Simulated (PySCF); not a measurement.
# ORD: `F[C@@H]1C=C[C@@H]2C[C@]12Cl`, C₆H₆ClF

Cartesian coordinates in Å; atom numbers follow the order of the lines, from 1:
```xyz
14

F     0.668   -1.423    1.643
C     0.770   -1.030    0.323
C     1.512    0.279    0.203
C     0.781    1.215   -0.387
C    -0.574    0.719   -0.727
C    -1.415    0.299    0.455
C    -0.596   -0.719   -0.271
Cl   -1.376   -1.985   -1.190
H     1.275   -1.854   -0.196
H     2.508    0.378    0.592
H     1.092    2.222   -0.602
H    -1.061    1.052   -1.630
H    -1.099    0.581    1.449
H    -2.485    0.264    0.317
```

Theory: PySCF 2.14.0, TDDFT wB97X-D/aug-cc-pVDZ circular dichroism and optical rotation, one conformer, gas phase. Geometry: GFN2-xTB.

Singlets 5 and 6 lie within 0.01 eV of each other, so their separate moments and overlaps can depend on how they mix.

Stereocentres: C2 R, C5 S, C7 R.

Q: What is the specific rotation at 633, 589.3, 546, 436, 405, 365, 355 nm?

A: [α] in deg dm⁻¹ (g/mL)⁻¹:
```tsv
λ (nm)	origin-invariant length gauge	modified velocity gauge	length gauge (centre of mass)	isotropic polarisability (au)
633	-134.6	-133.0	-133.8	79.9
589.3	-159.3	-157.4	-158.4	80.2
546	-191.6	-189.3	-190.6	80.6
436	-344.9	-340.2	-343.2	82.1
405	-426.7	-420.6	-424.8	82.8
365	-591.3	-582.2	-588.9	84.0
355	-649.4	-639.2	-646.8	84.4
```

Q: And for the mirror image at 589.3 nm?

A: +159.3 deg dm⁻¹ (g/mL)⁻¹ (origin-invariant length gauge): the same size and the opposite sign.

Q: What is the molar rotation [Φ] = [α]·M/100 of the geometry above at 589.3 nm?

A: With M = 132.56 g/mol, -211.2 deg cm² dmol⁻¹ (origin-invariant length gauge).

The first excitation lies at 5.92 eV (209 nm) with R = -40.8 × 10⁻⁴⁰ esu² cm² (velocity form).

Time and hardware: the PySCF run behind this (14 atoms in its input) took 1.8 min of wall time on one thread of Arm Neoverse V2, with a peak memory of 1 GiB. The host was shared, so the time is rough.
